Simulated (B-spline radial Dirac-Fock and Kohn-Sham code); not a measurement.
## Elastic scattering of 996 eV electrons by the Db atom

Method: relativistic (Dirac) partial waves in the static field of the Dirac-Fock atom with Furness-McCarthy exchange, without polarisation or absorption potentials. Computed with a radial B-spline solver.

The run's input, task.json:

```json
{"items": [{
  "Z": 105,
  "q": 0,
  "cfg": [[1, 0, 2], [2, 0, 2], [2, 1, 6], [3, 0, 2], [3, 1, 6], [3, 2, 10], [4, 0, 2], [4, 1, 6], [4, 2, 10], [4, 3, 14], [5, 0, 2], [5, 1, 6], [5, 2, 10], [5, 3, 14], [6, 0, 2], [6, 1, 6], [6, 2, 3], [7, 0, 2]],
  "A": 268,
  "rrms": 5.9599,
  "do": "elastic",
  "energies": [[996.0, 0]],
  "theta": [5, 10, 15, 20, 25, 30, 35, 40, 45, 50, 55, 60, 65, 70, 75, 80, 85, 90, 95, 100, 105, 110, 115, 120, 125, 130, 135, 140, 145, 150, 155, 160, 165, 170, 175]
}]}
```

Run with: `python xray2_run.py task.json out`

```tsv
θ (°)	dσ/dΩ (a₀²/sr)	Sherman function
5	90.9	0.001
10	20.4	0.005
15	6.51	0.009
20	2.90	0.001
25	1.54	-0.029
30	0.856	-0.070
35	0.513	-0.084
40	0.408	-0.012
45	0.423	0.088
50	0.440	0.151
55	0.388	0.191
60	0.263	0.224
65	0.121	0.244
70	0.0315	-0.086
75	0.0385	-0.682
80	0.132	-0.262
85	0.258	-0.109
90	0.343	-0.034
95	0.340	0.016
100	0.252	0.063
105	0.126	0.119
110	0.0312	0.092
115	0.0201	-0.794
120	0.0993	-0.353
125	0.226	-0.215
130	0.329	-0.160
135	0.349	-0.135
140	0.270	-0.129
145	0.133	-0.149
150	0.0209	-0.290
155	0.0178	0.208
160	0.169	0.051
165	0.452	0.021
170	0.783	0.009
175	1.05	0.004
```

The total elastic cross section is 12.0 a₀², the first transport cross section 2.80 a₀² and the second, weighted with (3/2) sin²θ, 3.08 a₀². The mean deflection is ⟨1 − cos θ⟩ = 0.234, and 11 % of the collisions scatter beyond 90°.

On this grid of angles the cross section has minima near 40°, 70°, 115°, 155°, from interference among the few low partial waves with large phase shifts.

Phase shifts modulo π (rad) for κ = −1 to −5: 0.199, 0.881, -1.334, -0.471, 0.521.
